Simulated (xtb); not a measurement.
I3Pb (SMILES [I][Pb-]([I])[I]), charge -1, singlet, from a rough starting geometry (GFN-xTB shapes and energies of metal compounds can be far from the true ones).

The xtb input:
```
$ xtb mol.xyz --gfn 2 --chrg -1 --opt vtight --json

# file mol.xyz
4

Pb    -0.00471499     0.00452478     0.90500791
I      0.42571563    -2.57798658    -0.33158284
I      2.02424322     1.64027392    -0.25650452
I     -2.41034091     0.86819948    -0.30752823
```

Question: What is the computed HOMO-LUMO gap (GFN2-xTB (xtb 6.7.1))?

Answer: 5.61 eV

Question: What total energy at the end of the optimisation does GFN2-xTB give?

Answer: -14.2405 Eh
